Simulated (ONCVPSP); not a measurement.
**Ni (Z = 28): ONCV pseudisation with PBEsol, scalar-relativistic reference atom.**

ONCVPSP 4.0.1 input, shortened (lines: element, Z, core and valence counts, functional; n l f; lmax; l rc ep ncon nbas qcut; lloc lpopt rc5 dvloc0; l nproj debl; icmod fcfact rcfact), PBEsol, scalar-relativistic:

```
  Ni 28.00    5    1  -116133      upf
    1    0    2.00
    2    0    2.00
    2    1    6.00
    3    0    2.00
    3    1    6.00
    3    2    7.00
    2
    0    1.25    0.05    3    7    6.40
    1    1.60    0.23    4    9    5.60
    2    1.55    0.00    5   10    9.50
    4    5    0.85    0.00
    0    1    2.30
    1    2    0.60
    2    2    2.50
    0    0.00    0.00
```

All-electron outer shells of the reference configuration (PBEsol, scalar-relativistic, ld1.x):

```
shell  level (eV)  outermost node (bohr)  outermost maximum (bohr)
   3d      -47.03                      –                      0.62
```

Question: Is a potential produced?

Answer: No. ONCVPSP 4.0.1 stopped with "ERROR pspot: first pseudo wave function has node, program will stop": the optimised pseudo-wave of the first projector has a node, so the radial equation cannot be inverted for a potential. It happened in the s channel.

Run time: the ONCVPSP run behind this lasted 0.43 s of wall time on one thread (processor not recorded).
